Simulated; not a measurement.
Species: No LXXIII. Configuration: [Ar] 3d10 4s2.

Calculated with a radial shooting solver on a logarithmic mesh with Libxc functionals: non-relativistic Kohn-Sham, LDA (Slater exchange, Perdew-Wang correlation), spin-unpolarised, spherical densities, point nucleus; relativity is left out, which matters for an element this heavy.

Energy parts (hartree):
part                       energy
total                 -27929.6281
kinetic                27926.3964
electron-nucleus      -59553.6994
Hartree                 4007.0693
exchange-correlation    -309.3944

Orbitals (lengths in bohr, moments of r in powers of bohr; <r^-3> diverges for s and p1/2):
orbital  occ.  eigenvalue (hartree)      <r^2>      <r>  <1/r>  <r^-3>
1s          2             -4750.365  0.0002933  0.01482  101.4       -
2s          2             -984.7752   0.004443  0.06162  24.22       -
2p          6             -962.3126   0.003250  0.05187  24.27   39030
3s          2             -375.1460    0.02514   0.1488  9.883       -
3p          6             -364.5250    0.02269   0.1404  9.847    9542
3d         10             -345.2120    0.01686   0.1208  9.774    1755
4s          2             -195.4473    0.08814   0.2802  5.217       -

The highest occupied level is 4s at -5318.4 eV. Summed over all electrons, <r^2> = 0.5603 bohr^2, which gives a Langevin (diamagnetic) susceptibility term of -0.444 x 10^-6 cm^3/mol. For comparison, the ionisation energy in NIST's Atomic Spectra Database is 6110 eV (theoretical). In exact Kohn-Sham theory the highest level is minus the ionisation energy, but local and semilocal functionals leave it too shallow, through self-interaction and a potential that decays too fast; potentials with the right tail come closer.

The calculation behind this took 0.05 s on one thread (processor not recorded).
